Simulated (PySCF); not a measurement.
## Two-dimensional NMR puzzle

Compound of formula C₃H₁₁F₃OSi₃. Correlations simulated from computed shifts and the bond graph:

HSQC (one-bond C–H):
```
   δH     δC
 3.98   54.8
-0.52  -14.3
```

COSY cross peaks (H two or three bonds apart, from the bond graph; peaks can be absent where the dihedral angle is near 90°):
```
  δH     δH
5.04  -0.52
4.19  -0.52
4.06  -0.52
```

HMBC (two and three bonds, from the bond graph):
```
   δH                  δC
 5.04  138.4, 54.8, -14.3
 4.19               -14.3
 4.06               -14.3
-0.52               138.4
```

Carbons without hydrogens: δ 138.4.

No solvent, a single conformation, averaged over atoms made equivalent by symmetry, fast rotation or ring inversion, relativity neglected. Shielding tensors at PBE0/pcSseg-1 (GIAO); GFN2-xTB structure; PySCF 2.14.0 with density-fitted response routines.

References, each an isolated molecule treated in the same way: ¹H and ¹³C against TMS.

Exchangeable hydrogens are left out of these lists.

Q: Work out the connectivity.

A: `C([Si@H](OC)C([SiH3])[SiH3])(F)(F)F`.

Atom-mapped SMILES (the numbers label the heavy atoms): `[CH3:1][O:2][Si@H:3]([CH:4]([SiH3:5])[SiH3:6])[C:7]([F:8])([F:9])[F:10]`. Hydrogens are named by the atom that carries them.

- δC 138.4 is C7, a CF3 carbon.
- δC 54.8 is C1, a methyl carbon bonded to O (δH 3.98).
- δC -14.3 is C4, an sp3 CH bonded to 3 Si (δH -0.52).
- HMBC from δH 5.04 reaches the proton-free carbon C7.
- HMBC from δH -0.52 reaches the proton-free carbon C7.
- COSY links 5.04–-0.52, 4.19–-0.52, 4.06–-0.52.

The shifts were computed for this structure.

Shifts are as computed. Against solution values, carbons near 30 ppm lie about +3 ppm off and those near 130 ppm about +5 ppm. Of 1211 compounds with measured shifts, 218 miss one by over three times the rms of a fit or turn the order of signals round; such compounds aren't used in these exercises.

The PBE0/pcSseg-1 NMR shielding run behind this (21 atoms in its input) needed 2.3 min (wall time) on one thread of Arm Neoverse N1, with a peak memory of 1.1 GiB. The host was shared, so the time is rough.
